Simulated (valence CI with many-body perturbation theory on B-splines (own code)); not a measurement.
Values are calculated unless marked as measured or tabulated.
**Bk⁴⁷⁺: magnetic and hyperfine properties of the levels**

Level of theory: configuration interaction combined with many-body perturbation theory (CI+MBPT): four valence electrons over a frozen Dirac-Fock core [Kr] 4d10, a basis of 7 s, 7 p, 7 d, 7 f, 4 g, 2 h functions for each j, with the one-electron correlation potential Σ1 (screened to all orders), the two-electron term Σ2, the three-electron term Σ3, Breit, model QED; selected single and double excitations, second order for the rest, scaled by the run's own slope (own B-spline code, finite nucleus).

The last digits are not significant, and no measured levels were compared; by estimate large intervals hold to a few tenths of a per cent, small ones and those within an open d or f shell to about a per cent. The list stops below the first excitations out of the core.

A/g_I is the dipole constant over the nuclear g factor μ/I (μ in nuclear magnetons, uniformly magnetised nucleus), B/Q the quadrupole constant per barn. Both hold the static response of the core; the bare values leave it out. Large factors of s and p1/2 electrons are usually good to 5 to 10 %; those of open d and f shells near neutrality can be off by tens of per cent, and small factors of p3/2, d and f electrons come from cancelling terms and can be off by a factor of two or in sign, in half-filled shells by more. B is blank for J = 1/2, where it vanishes, and for nearly pure S terms. Energies count from the lowest level. Levels with J = 0 are left out.

Levels are named by their leading jj configuration (3d3/2^4 stands for four electrons in 3d with j = 3/2), which in mixed levels can hold well under half, so a name can repeat and another be missing. Letters in brackets count levels of one name in rising energy.

| Level | E (cm⁻¹) | g | A/g_I (MHz) | A/g_I bare | B/Q (MHz/b) | B/Q bare |
| --- | --- | --- | --- | --- | --- | --- |
| (4f5/2^4) J=4 | 0 | 0.761 | 16200 | 15700 | -11600 | -10600 |
| (4f5/2^4) J=2 | 48655 | 0.857 | 15400 | 15300 | 10400 | 9580 |
| (4f5/2^3 4f7/2) J=5 [a] | 125520 | 0.937 | 12300 | 12300 | -8250 | -7600 |
| (4f5/2^3 4f7/2) J=4 [a] | 155090 | 0.954 | 12800 | 13000 | -11500 | -10500 |
| (4f5/2^3 4f7/2) J=1 [a] | 165130 | 0.247 | 30200 | 28200 | 2410 | 2180 |
| (4f5/2^3 4f7/2) J=6 [a] | 166840 | 0.970 | 12000 | 12200 | -847 | -850 |
| (4f5/2^3 4f7/2) J=7 | 176160 | 0.987 | 11800 | 12100 | 7710 | 6890 |
| (4f5/2^3 4f7/2) J=3 [a] | 178610 | 0.962 | 12600 | 12800 | -10100 | -9150 |
| (4f5/2^3 4f7/2) J=2 [a] | 181830 | 0.766 | 16800 | 16300 | -5360 | -4810 |
| (4f5/2^3 4f7/2) J=8 | 182170 | 1.000 | 11700 | 12000 | 16500 | 14800 |
| (4f5/2^3 4f7/2) J=3 [b] | 187810 | 1.056 | 9700 | 10100 | 12100 | 11100 |
| (4f5/2^3 4f7/2) J=2 [b] | 197850 | 1.326 | 4250 | 5640 | -4490 | -4280 |
| (4f5/2^3 4f7/2) J=5 [b] | 216570 | 1.058 | 10100 | 10600 | 1640 | 1250 |
| (4f5/2^3 4f7/2) J=4 [b] | 244560 | 1.126 | 8500 | 9200 | 17400 | 15800 |
| (4f5/2^3 4f7/2) J=1 [b] | 266050 | 1.492 | -2280 | -683 | 4570 | 4120 |
| (4f5/2^2 4f7/2^2) J=6 [a] | 279040 | 1.005 | 10500 | 10700 | -1960 | -1830 |
| (4f5/2^3 4f7/2) J=4 [c] | 280730 | 1.104 | 9050 | 9690 | 1420 | 1170 |
| (4f5/2^3 4f7/2) J=6 [b] | 290580 | 1.057 | 10300 | 10800 | 14200 | 12800 |
| (4f5/2^2 4f7/2^2) J=7 [a] | 301390 | 1.045 | 10000 | 10400 | 1660 | 1400 |
| (4f5/2^3 4f7/2) J=5 [c] | 303400 | 1.145 | 8720 | 9570 | 23400 | 21300 |
| (4f5/2^3 4f7/2) J=2 [c] | 306620 | 1.294 | 3600 | 4720 | 10800 | 9850 |
| (4f5/2^3 4f7/2) J=3 [c] | 308320 | 1.168 | 7240 | 8050 | 1470 | 1220 |
| (4f5/2^2 4f7/2^2) J=8 [a] | 312830 | 1.062 | 9900 | 10400 | 8540 | 7540 |
| (4f5/2^2 4f7/2^2) J=4 [a] | 319470 | 0.997 | 11600 | 11900 | -11100 | -10000 |
| (4f5/2^2 4f7/2^2) J=5 [a] | 324650 | 1.063 | 9110 | 9500 | -2260 | -2180 |
| (4f5/2^2 4f7/2^2) J=2 [a] | 327230 | 0.976 | 11600 | 11800 | 2220 | 1930 |
| (4f5/2^2 4f7/2^2) J=3 [a] | 329810 | 0.956 | 12100 | 12200 | -8700 | -7890 |
| (4f5/2^2 4f7/2^2) J=1 [a] | 338780 | 1.012 | 11500 | 11800 | -1430 | -1340 |
| (4f5/2^2 4f7/2^2) J=2 [b] | 344090 | 1.286 | 3770 | 4860 | 678 | 614 |
| (4f5/2^2 4f7/2^2) J=9 | 345280 | 1.032 | 10500 | 10800 | 25200 | 22800 |
| (4f5/2^2 4f7/2^2) J=8 [b] | 348390 | 1.009 | 10900 | 11200 | 13300 | 12100 |
| (4f5/2^2 4f7/2^2) J=4 [b] | 351900 | 1.192 | 5980 | 6770 | 1890 | 1520 |
| (4f5/2^2 4f7/2^2) J=5 [b] | 358070 | 1.042 | 10700 | 11200 | -4000 | -3630 |
| (4f5/2^2 4f7/2^2) J=2 [c] | 360940 | 0.733 | 18600 | 18100 | 1210 | 1230 |
| (4f5/2^2 4f7/2^2) J=6 [b] | 361160 | 1.034 | 10400 | 10800 | 407 | 333 |
| (4f5/2^2 4f7/2^2) J=7 [b] | 371550 | 1.043 | 10600 | 11000 | 7580 | 6860 |
| (4f5/2^2 4f7/2^2) J=3 [b] | 372660 | 1.119 | 7660 | 8210 | 8130 | 7400 |
| (4f5/2^2 4f7/2^2) J=4 [c] | 375450 | 1.030 | 9180 | 9380 | 13900 | 12700 |

Time and hardware: the calculation behind this took 2.9 min of wall time on one thread of Intel Xeon at 2.3 GHz. The host was shared, so the time is rough.
